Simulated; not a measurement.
Program: an electronic-structure code.

input.yaml

```yaml
crystal:
  lattice:
    - [11.518769, 0.0, 0.0]
    - [3.83959, 6.650365, 0.0]
    - [0.0, 0.0, 18.868765]
  atoms:
    - { symbol: H, position: [0.1111111, 0.1666667, 0.0529976] }
    - { symbol: H, position: [0.4444444, 0.1666667, 0.0529976] }
    - { symbol: H, position: [0.7777778, 0.1666667, 0.0529976] }
    - { symbol: H, position: [0.1111111, 0.6666667, 0.0529976] }
    - { symbol: H, position: [0.4444444, 0.6666667, 0.0529976] }
    - { symbol: H, position: [0.7777778, 0.6666667, 0.0529976] }
    - { symbol: Si, position: [0.1111111, 0.1666667, 0.1324941] }
    - { symbol: Si, position: [0.4444444, 0.1666667, 0.1324941] }
    - { symbol: Si, position: [0.7777778, 0.1666667, 0.1324941] }
    - { symbol: Si, position: [0.1111111, 0.6666667, 0.1324941] }
    - { symbol: Si, position: [0.4444444, 0.6666667, 0.1324941] }
    - { symbol: Si, position: [0.7777778, 0.6666667, 0.1324941] }
    - { symbol: Si, position: [-0.11174099, 0.33384873, 0.17238694] }
    - { symbol: Si, position: [0.22229597, 0.33353076, 0.17265663] }
    - { symbol: Si, position: [0.55556538, 0.33260533, 0.17356916] }
    - { symbol: Si, position: [-0.11027561, 0.83428034, 0.17656936] }
    - { symbol: Si, position: [0.22258052, 0.83259086, 0.16721848] }
    - { symbol: Si, position: [0.5541495, 0.83383963, 0.17611743] }
    - { symbol: Si, position: [-0.11182743, 0.33355175, 0.29667226] }
    - { symbol: Si, position: [0.2214219, 0.32854629, 0.29711208] }
    - { symbol: Si, position: [0.55810051, 0.32341656, 0.29865493] }
    - { symbol: Si, position: [-0.10397657, 0.82741281, 0.30440375] }
    - { symbol: Si, position: [0.22844259, 0.81250251, 0.28816752] }
    - { symbol: Si, position: [0.55220816, 0.8271187, 0.30359761] }
    - { symbol: Si, position: [0.00902214, 0.00564808, 0.3400831] }
    - { symbol: Si, position: [0.32208761, 0.00282027, 0.34190969] }
    - { symbol: Si, position: [0.66857241, -0.00696408, 0.3422741] }
    - { symbol: Si, position: [0.0027867, 0.49074124, 0.34105966] }
    - { symbol: Si, position: [0.3346325, 0.48907558, 0.3371073] }
    - { symbol: Si, position: [0.66774548, 0.49002406, 0.3405174] }
    - { symbol: H, position: [0.66427597, 0.00341895, 0.42192911] }
    - { symbol: H, position: [0.00472152, 0.482469, 0.42054804] }
    - { symbol: H, position: [0.32709659, 0.50592575, 0.41641946] }
    - { symbol: H, position: [0.67176314, 0.48383111, 0.42017726] }
    - { symbol: B, position: [0.1717872, -0.01272467, 0.37818827] }
magnetization:
  spin_polarized: true
basis:
  ecutwfc: 420.0
kpoints:
  mp_grid: { grid: [2, 2, 1] }
hamiltonian:
  xc: pbe
  pseudopotentials: { kind: paw, paw: { folder: soft_1 } }
scf:
  occupations: { method: fermi_dirac, width: 0.02 }
  lower_state_search: "off"
  max_iter: 52
neb:
  images: 3
  f_tol: 0.2
  max_iterations: 8
  order_check: false
  constraints: [{ sites: [0, 1, 2, 3, 4, 5, 6, 7, 8, 9, 10, 11] }]
  final_atoms:
    - { symbol: H, position: [0.11111112, 0.16666666, 0.05299764] }
    - { symbol: H, position: [0.44444446, 0.16666666, 0.05299764] }
    - { symbol: H, position: [0.77777781, 0.16666666, 0.05299764] }
    - { symbol: H, position: [0.11111112, 0.66666663, 0.05299764] }
    - { symbol: H, position: [0.44444446, 0.66666663, 0.05299764] }
    - { symbol: H, position: [0.77777781, 0.66666663, 0.05299764] }
    - { symbol: Si, position: [0.11111112, 0.16666666, 0.1324941] }
    - { symbol: Si, position: [0.44444446, 0.16666666, 0.1324941] }
    - { symbol: Si, position: [0.77777781, 0.16666666, 0.1324941] }
    - { symbol: Si, position: [0.11111112, 0.66666663, 0.1324941] }
    - { symbol: Si, position: [0.44444446, 0.66666663, 0.1324941] }
    - { symbol: Si, position: [0.77777781, 0.66666663, 0.1324941] }
    - { symbol: Si, position: [-0.11309608, 0.33584603, 0.17749036] }
    - { symbol: Si, position: [0.22318299, 0.32984665, 0.17723786] }
    - { symbol: Si, position: [0.55528739, 0.33395273, 0.17105225] }
    - { symbol: Si, position: [-0.11034598, 0.83295638, 0.17319886] }
    - { symbol: Si, position: [0.22197545, 0.833094, 0.17183215] }
    - { symbol: Si, position: [0.55607, 0.83375339, 0.16873542] }
    - { symbol: Si, position: [-0.12202174, 0.3538907, 0.30624878] }
    - { symbol: Si, position: [0.2284335, 0.3155612, 0.305554] }
    - { symbol: Si, position: [0.55148177, 0.35272352, 0.29425976] }
    - { symbol: Si, position: [-0.10148341, 0.83732078, 0.29815469] }
    - { symbol: Si, position: [0.22749337, 0.82839104, 0.2960307] }
    - { symbol: Si, position: [0.5652276, 0.85760987, 0.2900822] }
    - { symbol: Si, position: [0.00448968, 0.01098024, 0.334877] }
    - { symbol: Si, position: [0.34967537, -0.03022028, 0.3427724] }
    - { symbol: Si, position: [0.67525103, 0.02164994, 0.33541813] }
    - { symbol: Si, position: [0.00204287, 0.50557595, 0.34322626] }
    - { symbol: Si, position: [0.33303969, 0.49698545, 0.33994162] }
    - { symbol: Si, position: [0.64636326, 0.53214679, 0.34266979] }
    - { symbol: H, position: [0.67060983, 0.02331082, 0.41477442] }
    - { symbol: H, position: [-0.0017073, 0.51624739, 0.42279488] }
    - { symbol: H, position: [0.33945447, 0.50510919, 0.41928993] }
    - { symbol: H, position: [0.56334976, 0.85217293, 0.43785295] }
    - { symbol: B, position: [0.51907049, -0.21664502, 0.39588636] }
  spring: -5.0
```

Launched with:

```bash
$ dft run input.yaml --threads 4 --pin off --max-ram 10240MiB --backend cpu --events-out ev --progress --plain --runs-dir out
```

**Question.** What happens when this is run?

**Answer.** The input was rejected before any iteration.

```
Error: invalid value for `neb.spring`: must be finite and > 0; got -5 eV/Å²
```

Timing: the PBE path search behind this (35 atoms in its input) lasted 0.03 s of wall time on 4 threads of Arm Neoverse V1. The host was shared with other jobs. The program was a development build.
